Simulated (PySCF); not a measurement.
Compound: C5H7FNP.
Numbering: `[CH3:1][CH2:2][n:3]1[cH:4][p:5][c:6]([F:7])[cH:8]1` (hydrogens: H9, H10, H11 on C1; H12, H13 on C2; H14 on C4; H15 on C8)

Structure used (PBE0-D3(BJ)/def2-SVP), in Å, numbered top down from 1:
```xyz
15
C5H7FNP angstrom
C     -1.961   -0.257    0.427
C     -0.973   -0.333   -0.724
N      0.358    0.122   -0.358
C      0.785    1.398   -0.518
P      2.367    1.717    0.104
C      2.401    0.011    0.605
F      3.430   -0.568    1.218
C      1.262   -0.681    0.284
H     -2.953   -0.608    0.103
H     -1.635   -0.884    1.270
H     -2.061    0.776    0.790
H     -1.309    0.286   -1.569
H     -0.887   -1.363   -1.100
H      0.119    2.105   -1.014
H      1.041   -1.731    0.472
```

Level of theory: TDDFT wB97X-D/def2-SVPD, vertical, gas phase, core orbitals frozen in the response (PySCF 2.14.0, density-fitted response routines).

Transition dipole moments from the ground state, in atomic units and in the frame of the coordinates above (overall signs are arbitrary), for the states with f of 0.002 or more among the lowest 7:

```json
{"state": "S1", "E (eV)": "5.522", "μx": "0.741", "μy": "-0.059", "μz": "0.321"}
{"state": "S2", "E (eV)": "5.560", "μx": "-0.629", "μy": "-0.453", "μz": "-0.072"}
{"state": "S3", "E (eV)": "6.087", "μx": "-0.060", "μy": "-0.045", "μz": "0.094"}
{"state": "S4", "E (eV)": "6.390", "μx": "-0.066", "μy": "0.011", "μz": "0.195"}
{"state": "S5", "E (eV)": "6.506", "μx": "-0.107", "μy": "-0.913", "μz": "0.256"}
{"state": "S6", "E (eV)": "6.613", "μx": "-0.248", "μy": "0.160", "μz": "0.188"}
{"state": "S7", "E (eV)": "6.761", "μx": "-0.095", "μy": "-0.174", "μz": "-0.250"}
```

Problem. What oscillator strength does each state have?

Solution. f = (2/3) ΔE |μ|² with ΔE in hartree (27.2114 eV).

```
state  |μ|² (au)  |μ| (D)      f
   S1      0.656     2.06  0.089
   S2      0.606     1.98  0.083
   S3      0.014     0.31  0.002
   S4      0.042     0.52  0.007
   S5      0.911     2.43  0.145
   S6      0.122     0.89  0.020
   S7      0.102     0.81  0.017
```

Problem. Which bond between heavy atoms lies closest to the direction of the S5 transition dipole?

Solution. P5–C6, at 8° from it; next N3–C4 at 15°.

Problem. What angle do the transition dipoles of S2 and S7 make?

Solution. |cos θ| = |μa·μb| / (|μa| |μb|) = 0.63, so θ ≈ 51° (taken between 0 and 90°, since the signs are arbitrary).

Problem. How is the summed strength of these states shared among x, y and z?

Solution. (2/3) Σ ΔE μα² gives 0.143 for x, 0.171 for y and 0.048 for z, 0.362 in all.

The vertical ionisation energy (ΔSCF) is 8.44 eV, 1.68 eV above S7.

One conformer stands for the species.

Timing: the TDDFT wB97X-D/def2-SVPD run behind this (15 atoms in its input) took 5.3 min on one thread of Arm Neoverse N1, with a peak memory of 0.96 GiB. The host was shared with other jobs.
